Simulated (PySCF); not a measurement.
## Spinor energies of Pu(52+) (plutonium, charge +52)

Start: [Kr] 4d6; 4d3/2 filled at m_j = -3/2, -1/2, +1/2, +3/2; 4d5/2 filled at m_j = +3/2, +5/2. Calculated with PySCF 2.14 in an even-tempered Gaussian basis (16 s from 8 bohr⁻², ratio 2.8; 14 p from 10 bohr⁻², ratio 2.8; 9 d from 10 bohr⁻², ratio 2.8; 3 f from 42 bohr⁻², ratio 3): generalised Hartree-Fock with the X2C-1e Hamiltonian and a Gaussian nucleus; one run each with spin-orbit coupling (SO) switched off, then screened by Boettger's factors.

```csv
spinor shell,electrons,"ε, spin-free (eV)","ε, screened SO (eV)",weight of nominal j (screened SO),"rms radius, screened SO (bohr)"
1s1/2,2,-125262.3,-125168.1,1.000,0.0148
2s1/2,2,-25971.8,-25939.8,1.000,0.0599
2p1/2,2,-21951.8,-25109.2,1.000,0.0501
2p3/2,4,-21951.8,-20841.7,1.000,0.0599
3s1/2,2,-8620.8,-8608.9,1.000,0.152
3p1/2,2,-7486.0,-8236.7,1.000,0.144
3p3/2,4,-7486.0,-7210.4,1.000,0.162
3d3/2,4,-6523.7,-6645.7,1.000,0.140
3d5/2,6,-6523.7,-6432.7,1.000,0.145
4s1/2,2,-3883.5,-3878.9,1.000,0.316
4p1/2,2,-3468.8,-3723.7,1.000,0.310
4p3/2,4,-3468.8,-3372.8,1.000,0.345
4d3/2,4,-3105.9,-3139.7,0.997,0.325
4d5/2,2,-3105.9,-3073.1,0.997,0.333
```

| quantity | spin-free | screened SO |
| --- | --- | --- |
| E (hartree) | -27568.88699 | -27670.94116 |
| M_J | 4 | 4 |
| ⟨J²⟩ | 20.000 | 20.003 |
| ⟨L²⟩ | 6.000 | 13.760 |
| ⟨S²⟩ | 6.000 | 2.891 |

Each row is a mean over spinors that exchange with the open shell spreads.

Breit and QED terms are absent; they matter most for the inner s and p1/2 levels.

Densities and radii are taken from the X2C orbitals without a picture-change correction, which distorts them close to the nucleus.

Without spin-orbit coupling the j labels of p, d and f shells carry no meaning; the spin-free column gives the mean over the occupied spinors of each nl shell.

Of two timed runs behind this, the shorter took 7.6 s of wall time and the longer 20 s, on one thread of Arm Neoverse V1. The hosts were shared with other jobs. Work shared with other runs, such as the integrals, isn't counted.
